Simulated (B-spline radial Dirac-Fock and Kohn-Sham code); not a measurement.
Level of theory: Dirac-Fock ΔSCF + Breit + QED; a B-spline atomic structure program. Free neutral atoms.

Problem. Order these X-ray lines by photon energy, lowest first.
A. Cu Lβ6
B. Tc Lα2
C. Fr Mζ1
D. Zn Lβ4
E. Zn Lγ5
F. Th Mζ2

Solution. A (932.3 eV), E (1044.1 eV), D (1106.3 eV), C (2155.4 eV), F (2315.5 eV), B (2421.7 eV).

Values without a named source are computed, but for edge energies of neutral atoms, which are taken from tables.
